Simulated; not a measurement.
A nucleus of charge 89.8 with 88 electrons, 88 electrons, occupied as [Rn] 7s2.

Method: scalar-relativistic Kohn-Sham, PBEsol, spin-polarised, spherical densities, finite nucleus; Fermi nuclear charge, rms radius 5.6697 fm; computed with a radial shooting solver on a logarithmic mesh with Libxc functionals.

Energy parts (hartree):
| part | energy |
|---|---|
| total | -26277.1654 |
| kinetic | 30568.2003 |
| electron-nucleus | -66178.2418 |
| Hartree | 9777.4616 |
| exchange-correlation | -444.5854 |

Orbitals (lengths in bohr, moments of r in powers of bohr):
orbital  occ.  eigenvalue (hartree)       <r^4>
1s          2             -4016.847   2.229e-07
2s          2             -744.7486  0.00003089
2p          6             -624.2930  0.00002745
3s          2             -186.8822    0.001092
3p          6             -153.2107    0.001280
3d         10             -122.7848   0.0009856
4s          2             -47.26289     0.02243
4p          6             -36.24554     0.03083
4d         10             -24.75237     0.03922
4f         14             -12.43200     0.04779
5s          2             -10.77752      0.4228
5p          6              -7.42084      0.6973
5d         10              -3.79325       1.494
6s          2              -2.17159       9.876
6p          6              -1.34521       22.00
7s          2              -0.55426       268.7

The highest occupied level is 7s at -15.082 eV. The electron density at the nucleus is 5.683e+06 e/bohr^3 (large components only). Summed over all electrons, <r^2> = 76.92 bohr^2, which gives a Langevin (diamagnetic) susceptibility term of -60.9 x 10^-6 cm^3/mol. The density falls to 0.001 e/bohr^3 at r = 4.86 bohr.

The calculation behind this needed 0.25 s on one thread (processor not recorded).
